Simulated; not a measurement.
The gradient vanishes at this geometry of [CH2F]− (point group C2v).

```xyz
4

C      0.0701     0.1214     0.0000
H      1.1495     0.0163     0.0000
H     -0.5607     1.0037     0.0000
F     -0.6591    -1.1415     0.0000
```
Charge -1, spin multiplicity 1.

Q: Minimum or saddle, according to PBE/def2-TZVPD, restricted?

A: First-order saddle, 1048i cm⁻¹. Modes (cm⁻¹): 1048i, 863, 1022, 1323, 3096, 3261. The lowest imaginary mode moves mainly H2, H3. Stepping along it and relaxing lowers the energy by 16.7 kcal/mol: the bonds are kept, in a shape that is pyramidal, angles summing to 303° (that point against this one: C–F 1.53 against 1.46 Å; C–H 1.13 against 1.08 Å; sorted bond angles differing by up to 30°), and the point group is then Cs (minimum).
